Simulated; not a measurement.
Results of a calculation; reference values are marked as such.
Charge is removed step by step from the 6d level of neutral uranium, starting from [Rn] 5f3 6d1 7s2. Code: a radial shooting solver on a logarithmic mesh with Libxc functionals. Model: scalar-relativistic Kohn-Sham, PBE, spin-unpolarised, spherical densities, finite nucleus; Fermi nuclear charge, rms radius 5.8571 fm.

removed (e)  E - E(0) (eV)  eigenvalue (eV)  E minus straight line (eV)
0                    0.000           -2.332                       0.000
0.25                 0.763           -3.788                      -0.589
0.5                  1.902           -5.347                      -0.801
0.75                 3.443           -6.995                      -0.611
1                    5.405           -8.722                       0.000

Removing the whole electron costs 5.405 eV by Delta-SCF, against 2.332 eV from minus the eigenvalue at the starting occupation. Slater's transition state (half an electron removed) gives 5.347 eV. Integrating minus the eigenvalue over the occupation (Janak's theorem) gives 5.407 eV. In this scalar-relativistic scheme the density is built from large components alone, so the theorem holds only approximately. The mean slope of the eigenvalue, de/dn, is 6.39 eV per electron. Ionisation energy of U in the NIST Atomic Spectra Database: 6.194 eV (measured).

Beside tabulated values, note that spin-unpolarised runs miss the spin-polarisation part of the exchange energy of open shells, and scalar-relativistic runs lack spin-orbit coupling.

Timing: 5 timed runs behind this needed 0.18 to 0.19 s of wall time each (median 0.18 s), on one thread (processor not recorded).
